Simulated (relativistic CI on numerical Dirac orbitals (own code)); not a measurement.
**Slater and spin-orbit integrals, No XXXVI**

These numbers are calculated, not measured: Dirac-Coulomb-Breit CI, orbitals from a KLI potential per configuration, model QED (radiative potential, 1s self-energy scaled to tabulated hydrogen-like ionisation energies), unscaled Slater integrals (own radial code, finite nucleus).

Slater integrals F^k, G^k are unscaled and averaged over j, outside the closed core [Kr] 4d10; ζ comes from projecting the Hamiltonian with its Breit term on Σ l·s of the shell.

- 4f¹⁴5s²5p⁵: ζ(5p) = 736660 cm⁻¹; <r>(5p) = 0.5583, <r^2>(5p) = 0.3493 (bohr units).
- 4f¹⁴5s²5p⁴5d: F^2(5p,5p) = 186640, ζ(5p) = 737880, F^2(5p,5d) = 176920, G^1(5p,5d) = 218930, G^3(5p,5d) = 140240, ζ(5d) = 77139 cm⁻¹; <r>(5p) = 0.5581, <r^2>(5p) = 0.349, <r>(5d) = 0.6025, <r^2>(5d) = 0.4082 (bohr units).
- 4f¹⁴5s²5p⁴5f: F^2(5p,5p) = 186620, ζ(5p) = 738940, F^2(5p,5f) = 167710, G^2(5p,5f) = 155800, G^4(5p,5f) = 109360, ζ(5f) = 13840 cm⁻¹; <r>(5p) = 0.558, <r^2>(5p) = 0.349, <r>(5f) = 0.6347, <r^2>(5f) = 0.4569 (bohr units).

Averages of the first 10 configurations, taken without configuration mixing, which lowers the lowest level and can move excited configurations by several eV; other configurations of the list can lie among them:

| Configuration | Parity | States | Average energy above the lowest level (eV) |
| --- | --- | --- | --- |
| 4f¹⁴5s²5p⁵ | odd | 6 | 46.4 |
| 4f¹⁴5s5p⁶ | even | 2 | 236.5 |
| 4f¹⁴5s²5p⁴5d | even | 150 | 243.1 |
| 4f¹⁴5s²5p⁴5f | odd | 210 | 427.6 |
| 4f¹⁴5s5p⁵5d | odd | 120 | 429.9 |
| 4f¹⁴5s²5p⁴5g | even | 270 | 590.7 |
| 4f¹⁴5s5p⁵5f | even | 168 | 614.9 |
| 4f¹³5s²5p⁶ | odd | 14 | 461.8 |
| 4f¹⁴5p⁶5d | even | 10 | 625.0 |
| 4f¹⁴5s²5p⁴6s | even | 30 | 477.7 |

Time and hardware: the calculation behind this took 0.89 s on one thread of Intel Xeon 6975P-C (Granite Rapids). The host was shared, so the time is rough.
